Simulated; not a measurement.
Calculated with an electronic-structure code (gas phase, PBE0-D4/def2-TZVP geometries, no zero-point term in ΔE). CCSD(T)/CBS is the MP2 limit (def2-TZVPP, def2-QZVPP) plus CCSD(T) − MP2 in def2-TZVPP, frozen cores. Functionals use def2-TZVPP. def2 core potentials past Kr. For In outer-core shells are correlated without core-valence functions, which leaves a few kJ/mol of doubt a bond. Each species was taken in one conformer, which may not be the lowest.

`CCC[CH](Cl)[InH2]` + ethanol → `CC[O][InH2]` + `CCCCCl`  (ligand exchange at the In–C bond)

```json
{"level": "revPBE-D4", "ΔE (kJ/mol)": "-59.1", "difference from CCSD(T)/CBS": "-4.0"}
{"level": "B97M-V", "ΔE (kJ/mol)": "-68.8", "difference from CCSD(T)/CBS": "-13.7"}
{"level": "BHLYP-D4", "ΔE (kJ/mol)": "-62.3", "difference from CCSD(T)/CBS": "-7.2"}
{"level": "PBE-QIDH", "ΔE (kJ/mol)": "-57.1", "difference from CCSD(T)/CBS": "-2.0"}
{"level": "CAM-B3LYP", "ΔE (kJ/mol)": "-71.7", "difference from CCSD(T)/CBS": "-16.6"}
{"level": "RPA@PBE/def2-TZVPP", "ΔE (kJ/mol)": "-55.9", "difference from CCSD(T)/CBS": "-0.8"}
{"level": "MP2/def2-SVP", "ΔE (kJ/mol)": "-65.1", "difference from CCSD(T)/CBS": "-10.0"}
{"level": "HF/def2-TZVPP", "ΔE (kJ/mol)": "-75.0", "difference from CCSD(T)/CBS": "-19.9"}
{"level": "MP2/def2-TZVPP", "ΔE (kJ/mol)": "-53.4", "difference from CCSD(T)/CBS": "1.7"}
{"level": "MP2/def2-QZVPP", "ΔE (kJ/mol)": "-53.4", "difference from CCSD(T)/CBS": "1.7"}
{"level": "CCSD(T)/CBS", "ΔE (kJ/mol)": "-55.1", "difference from CCSD(T)/CBS": "0"}
```

Largest T1 diagnostic among the species: 0.016.

From PBE to PBE0 (25 % exact exchange), in def2-TZVPP and without D4, ΔE moves by +3.6 kJ/mol. In def2-TZVPP, CCSD(T) changes the Hartree–Fock value by +19.1 kJ/mol (the triples alone add +1.7 kJ/mol) and MP2 changes it by +21.6 kJ/mol.

CCSD(T)/CBS has its own doubt, a few kJ/mol and more with outer-core shells, so smaller differences from it don't rank the levels.

Wall-clock times of runs on species here (9 to 16 atoms): revPBE-D4/def2-TZVPP single point (4 runs), 1.3 to 2.8 s each on 2 to 4 threads, plus one NVIDIA H100 GPU for one of the runs; PBE0-D4/def2-TZVP vibrational analysis (4 runs), 63 s to 5.3 min each on 2 to 4 threads, plus one NVIDIA H100 GPU for one of the runs. They ran on AMD EPYC 7R13 or Intel Xeon 6975P-C (where recorded). Some hosts and some GPUs were shared, and the program was a development build.
